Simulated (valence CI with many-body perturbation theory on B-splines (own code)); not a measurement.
# Ac VIII: electric-dipole lines

Computed by configuration interaction combined with many-body perturbation theory (CI+MBPT): four valence electrons over a frozen Dirac-Fock core [Xe] 4f14 5d10, a basis of 11 s, 11 p, 9 d, 7 f, 5 g, 2 h, 1 i functions for each j, with the one-electron correlation potential Σ1 (screened to all orders), the two-electron term Σ2, the three-electron term Σ3, Breit, model QED; selected single and double excitations, second order for the rest, scaled by the run's own slope (own B-spline code, finite nucleus).

No measured spectrum was set against this ion. As an estimate, levels hold to about 250 cm⁻¹ or 0.2 % of their energy and the worst to 1 %, as in measured heavy ions of charge 2 to 7; those with d or f electrons hold less well. Core correlation moves these levels by up to 16000 cm⁻¹, and in measured spectra 5 to 20 % of such shifts remained as error; rates that hang on mixing are uncertain with them.

Lines 151 to 200 of 231 in falling wavelength, among levels below 406070 cm⁻¹, chosen from the strongest by gf and those to the six lowest levels. Wavelengths and rates use the calculated energies, so an error of 500 cm⁻¹ moves a line at 47.19 nm by 0.24 % and its rate by three times that or more. Electric multipoles are in the length gauge, E1 and E2 with the static RPA response of the core. Weak lines are less certain than strong ones. Lines between different terms over intervals too small for the method are left out, as are lines whose strength nearly cancels. Where a level lies close to another of its J and parity, the split of strength between their lines is uncertain. The highest levels of a list are the least certain.

Levels are named by their leading jj configuration (3d3/2^4 stands for four electrons in 3d with j = 3/2), which in mixed levels can hold well under half, so a name can repeat and another be missing. Letters in brackets count levels of one name in rising energy.

```csv
λ vac (nm),Upper,Lower,A (s⁻¹),S (a.u.) with core polarisation,S without
47.19,(6s^2 6p1/2 6d5/2) J=3,(6s^2 6p1/2 6p3/2) J=2,1.35e+10,4.91e+00,6.37e+00
46.70,(6s^2 6p3/2 7s) J=2,(5f5/2 6s^2 6p1/2) J=3,1.72e+07,4.31e-03,6.16e-03
46.15,(5f5/2 6s 6p1/2 6p3/2) J=4 [d],(5f5/2 6s^2 6p1/2) J=3,4.17e+09,1.82e+00,2.65e+00
46.11,(5f7/2 6s 6p1/2 6p3/2) J=2 [b],(5f5/2 6s^2 6p1/2) J=3,1.08e+09,2.62e-01,3.58e-01
45.83,(6s^2 6p1/2 6d5/2) J=2,(6s^2 6p1/2 6p3/2) J=1,2.01e+10,4.77e+00,6.27e+00
45.79,(6s 6p1/2^2 6p3/2) J=1,(6s^2 6p1/2^2) J=0,5.90e+09,8.39e-01,1.23e+00
45.70,(6s 6p1/2 6p3/2^2) J=0,(6s^2 6p1/2 6p3/2) J=1,4.19e+09,1.97e-01,3.04e-01
45.35,(6s 6p1/2 6p3/2^2) J=1 [a],(6s^2 6p1/2 6p3/2) J=2,4.17e+07,5.76e-03,1.27e-02
45.13,(5f5/2 6s 6p1/2 6p3/2) J=1 [a],(6s^2 6p3/2^2) J=0,1.29e+09,1.75e-01,2.39e-01
44.90,(6s^2 6p3/2 6d5/2) J=1,(6s^2 6p3/2^2) J=2,7.38e+09,9.90e-01,1.46e+00
44.88,(6s^2 6p3/2 6d5/2) J=3,(6s^2 6p3/2^2) J=2,3.44e+10,1.08e+01,1.37e+01
44.44,(6s 6p3/2^3) J=1,(6s^2 6p3/2^2) J=0,2.10e+10,2.73e+00,3.73e+00
44.44,(6s 6p1/2 6p3/2^2) J=2 [b],(6s^2 6p1/2 6p3/2) J=2,1.91e+10,4.13e+00,5.84e+00
44.23,(6s 6p3/2^3) J=2,(6s^2 6p3/2^2) J=2,2.85e+10,6.10e+00,8.36e+00
44.04,(6s 6p1/2 6p3/2^2) J=1 [a],(6s^2 6p1/2 6p3/2) J=1,1.06e+10,1.34e+00,1.93e+00
43.69,(6s 6p1/2 6p3/2^2) J=1 [b],(6s^2 6p1/2 6p3/2) J=2,1.48e+10,1.82e+00,2.72e+00
43.18,(6s 6p1/2 6p3/2^2) J=2 [b],(6s^2 6p1/2 6p3/2) J=1,4.29e+09,8.53e-01,1.09e+00
42.64,(5f5/2 6s 6p1/2 6p3/2) J=3 [a],(6s^2 6p3/2^2) J=2,1.27e+09,3.41e-01,4.41e-01
42.47,(6s 6p1/2 6p3/2^2) J=1 [b],(6s^2 6p1/2 6p3/2) J=1,9.56e+09,1.08e+00,1.50e+00
42.18,(5f5/2 6s 6p1/2 6p3/2) J=2 [a],(6s^2 6p3/2^2) J=2,1.42e+09,2.63e-01,3.59e-01
41.90,(5f5/2 6s 6p1/2 6p3/2) J=1 [a],(6s^2 6p3/2^2) J=2,6.57e+08,7.15e-02,1.02e-01
41.79,(5f5/2 6s 6p1/2 6p3/2) J=1 [b],(6s^2 6p3/2^2) J=0,5.49e+08,5.93e-02,8.25e-02
41.31,(6s 6p3/2^3) J=1,(6s^2 6p3/2^2) J=2,1.76e+10,1.84e+00,2.59e+00
40.90,(5f7/2 6s 6p1/2 6p3/2) J=3,(6s^2 6p3/2^2) J=2,1.45e+06,3.43e-04,5.15e-04
39.74,(5f5/2 6s 6p1/2^2) J=2,(6s^2 6p1/2 6p3/2) J=2,3.39e+07,5.25e-03,7.62e-03
39.59,(5f5/2 6s 6p1/2 6p3/2) J=3 [b],(6s^2 6p3/2^2) J=2,6.87e+08,1.47e-01,1.91e-01
39.56,(5f7/2 6s 6p1/2 6p3/2) J=2 [a],(6s^2 6p3/2^2) J=2,7.27e+08,1.11e-01,1.45e-01
39.38,(5f5/2 6s 6p1/2^2) J=3,(6s^2 6p1/2 6p3/2) J=2,1.69e+08,3.57e-02,4.65e-02
39.10,(5f5/2 6s 6p1/2 6p3/2) J=2 [b],(6s^2 6p3/2^2) J=2,6.66e+08,9.83e-02,1.36e-01
39.00,(5f5/2 6s 6p1/2 6p3/2) J=1 [b],(6s^2 6p3/2^2) J=2,2.19e+09,1.92e-01,2.63e-01
38.73,(5f5/2 6s 6p1/2^2) J=2,(6s^2 6p1/2 6p3/2) J=1,1.02e+06,1.47e-04,1.85e-04
38.69,(5f5/2 6s 6p1/2 6p3/2) J=3 [c],(6s^2 6p3/2^2) J=2,1.91e+06,3.82e-04,5.84e-04
38.46,(6s^2 6p1/2 7s) J=1,(6s^2 6p1/2 6p3/2) J=2,2.10e+10,1.77e+00,1.83e+00
37.93,(6s^2 6p3/2 7s) J=2,(6s^2 6p3/2^2) J=2,1.31e+10,1.76e+00,1.82e+00
37.74,(6s^2 6p3/2 6d5/2) J=2,(6s^2 6p1/2 6p3/2) J=2,4.45e+06,5.90e-04,1.37e-03
37.67,(6s^2 6p1/2 7s) J=0,(6s^2 6p1/2 6p3/2) J=1,2.30e+10,6.08e-01,6.04e-01
37.54,(5f7/2 6s 6p1/2 6p3/2) J=2 [b],(6s^2 6p3/2^2) J=2,7.04e+07,9.20e-03,1.25e-02
37.51,(6s^2 6p1/2 7s) J=1,(6s^2 6p1/2 6p3/2) J=1,9.33e+08,7.29e-02,4.98e-02
37.15,(6s^2 6p3/2 6d3/2) J=2,(6s^2 6p1/2 6p3/2) J=2,2.78e+10,3.51e+00,4.71e+00
37.03,(5f7/2 6s 6p1/2^2) J=3,(6s^2 6p1/2 6p3/2) J=2,7.04e+09,1.24e+00,1.60e+00
36.85,(6s^2 6p3/2 6d3/2) J=1,(6s^2 6p1/2 6p3/2) J=2,8.74e+09,6.47e-01,8.18e-01
36.82,(6s^2 6p3/2 6d5/2) J=2,(6s^2 6p1/2 6p3/2) J=1,2.44e+08,3.01e-02,3.66e-02
36.82,(6s^2 6p3/2 6d3/2) J=3,(6s^2 6p1/2 6p3/2) J=2,2.79e+10,4.81e+00,6.26e+00
36.47,(6s^2 6p1/2 6d3/2) J=1,(6s^2 6p1/2^2) J=0,4.65e+10,3.34e+00,4.44e+00
36.27,(6s^2 6p3/2 6d3/2) J=2,(6s^2 6p1/2 6p3/2) J=1,1.72e+10,2.02e+00,2.67e+00
35.98,(6s^2 6p3/2 6d3/2) J=1,(6s^2 6p1/2 6p3/2) J=1,3.51e+10,2.42e+00,3.17e+00
35.68,(6s^2 6p3/2 6d3/2) J=0,(6s^2 6p1/2 6p3/2) J=1,3.92e+10,8.80e-01,1.16e+00
34.51,(6s 6p1/2 6p3/2^2) J=1 [a],(6s^2 6p1/2^2) J=0,4.26e+09,2.59e-01,3.24e-01
34.35,(6s^2 6p3/2 6d5/2) J=1,(6s^2 6p1/2 6p3/2) J=2,1.06e+09,6.36e-02,8.42e-02
34.34,(6s^2 6p3/2 6d5/2) J=3,(6s^2 6p1/2 6p3/2) J=2,3.19e+09,4.46e-01,5.59e-01
```

Timing: the run behind this needed 7.7 min of wall time on one thread of Intel Xeon at 2.3 GHz. The host was shared, so the time is rough.
